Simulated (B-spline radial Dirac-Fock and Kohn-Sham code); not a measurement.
## What relativity does to the binding energies of Hs¹⁰³⁺

System: hassium as Hs¹⁰³⁺ in the configuration 1s2 2s2 2p1 (predicted ground configuration).

Both columns are ΔSCF binding energies of the configuration average from a radial finite-basis atomic code: non-relativistic Hartree-Fock with a point nucleus, and Dirac-Fock with a finite nucleus and the Coulomb interaction alone, averaged over the two j levels with weights 2j+1.

```tsv
shell	Hartree-Fock (eV)	Dirac-Fock (eV)	shift (eV)	shift (%)
1s	155031.9	190319.6	+35287.78	+22.76
2s	37650.4	48666.5	+11016.13	+29.26
2p	37455.2	41958.7	+4503.50	+12.02
```

Relativity binds 1s, 2s, 2p more strongly, among those listed most of all 2s in relative terms.

Values without a named source are computed, but for edge energies of neutral atoms, which are taken from tables.
